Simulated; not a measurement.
The program was given this input:
Input:
```yaml
crystal:
  periodic: [false, false, false]
  atoms:
    - {symbol: Br, position_ang: [0.70040000, 0.00000000, 0.00000000]}
    - {symbol: H, position_ang: [-0.70040000, 0.00000000, 0.00000000]}
basis:
  gaussian:
    orbitals: pc-1.json
hamiltonian:
  xc: hf
magnetization: {spin_polarized: true, initial_magnetization: 2}
```
The basis file holds pc-1 in the JSON format of the Basis Set Exchange.

What does this run give for the <S^2>, number of basis functions, total energy?


| Property | Result |
|---|---|
| <S^2> | 2.008 |
| number of basis functions | 32 |
| total energy | -2572.649669 Ha |
